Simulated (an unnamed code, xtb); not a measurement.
**Two isomers of C4H2ClN3**

Structure X is `N#Cc1cnc(Cl)[nH]1`, a singlet and structure Y is `N#Cc1[nH]cnc1Cl`, a singlet. Both are isolated molecules in the gas phase, relaxed with B3LYP/def2-SVP.

X (Å):

```xyz
10

C    -1.8467   -0.0969    1.7692
C    -0.5334   -0.4378    1.3609
C     0.5035   -1.0891    2.0146
C     1.2456   -0.6139    0.0781
Cl    2.2274   -0.4414   -1.3188
N    -2.9245    0.1832    2.1032
N     1.5944   -1.1870    1.2024
N    -0.0274   -0.1379    0.1020
H     0.4967   -1.4836    3.0291
H    -0.5100    0.3406   -0.6502
```

Y (Å):

| atom | x (Å) | y (Å) | z (Å) |
| --- | --- | --- | --- |
| C | -1.7485 | 0.2130 | 1.6250 |
| C | -0.5509 | -0.3382 | 1.1125 |
| C | 1.6089 | -0.6541 | 0.7777 |
| C | -0.3107 | -1.3716 | 0.2078 |
| Cl | -1.5042 | -2.3195 | -0.5826 |
| N | -2.7281 | 0.6717 | 2.0510 |
| N | 0.7168 | 0.1047 | 1.4620 |
| N | 1.0144 | -1.5509 | 0.0149 |
| H | 0.9213 | 0.8572 | 2.1102 |
| H | 2.6860 | -0.5148 | 0.8687 |

Energies in hartree; the thermal terms are from GFN2-xTB frequencies at re-optimised GFN2-xTB minima (ideal gas, soft modes damped towards free rotors, one conformer each, 298.15 K, 1 atm) and include the zero-point energy:

|  | X | Y |
| --- | --- | --- |
| E, CCSD(T)/def2-SVP | −776.260758 | −776.261102 |
| E, MP2/def2-SVP | −776.188497 | −776.189165 |
| E, MP2/def2-TZVPP | −776.972631 | −776.973506 |
| zero-point energy | 0.058441 | 0.058561 |
| H(298 K) − E | 0.066083 | 0.066184 |
| G(298 K) − E | 0.026751 | 0.026840 |

**Question.** Correct the CCSD(T) difference for the basis set by the MP2 change, then work out ΔE, ΔE₀, ΔH and ΔG for X → Y in kJ/mol (1 Eh = 2625.50 kJ/mol) and the equilibrium ratio [Y]/[X].

**Answer.** 1. Differences Y − X: CCSD(T) −0.000344, MP2 in the small set −0.000668, MP2 in the large set −0.000875 Eh.
2. ΔE = −0.000344 + (−0.000875 − (−0.000668)) = −0.000551 Eh = −1.45 kJ/mol.
3. ΔE₀ = ΔE + ΔZPE = −0.000551 + (+0.000120) Eh = −1.13 kJ/mol.
4. ΔH = ΔE + (+0.000101) Eh = −1.18 kJ/mol.
5. ΔG = ΔE + (+0.000089) Eh = −1.21 kJ/mol, so ΔS = (ΔH − ΔG)/T = +0.1 J/(mol K).
6. kT = 0.9442 mEh, so K = [Y]/[X] = exp(−ΔG/kT) = exp(+0.49) ≈ 1.6.

The two are too close for this level to say which is favoured. An error of 4 kJ/mol in ΔG would change K by a factor of 5. Mirror images and further conformers aren't counted.

As drawn, both hold the same kinds of bond in the same numbers.

Other levels gave ΔE = +2.8 (GFN2-xTB); −2.3 (HF/STO-3G, GFN2-xTB geometries); −0.9 (r2SCAN-D4/def2-SVP, GFN2-xTB geometries); +0.2 (B3LYP/def2-SVP); +2.0 (HF/def2-SVP); −1.8 (MP2/def2-SVP); −0.9 (CCSD(T)/def2-SVP) kJ/mol. The correlated steps freeze 12 core orbitals. Programs: unnamed code, xtb 6.7.1.

Wall-clock times with 10 atoms in the input: unnamed code (10 runs), 0.39 to 26 s each. They ran on 2 threads of Intel Xeon at 2.7 GHz. The times give a sense of scale. The hosts were shared with other jobs. The unnamed code was a development build.
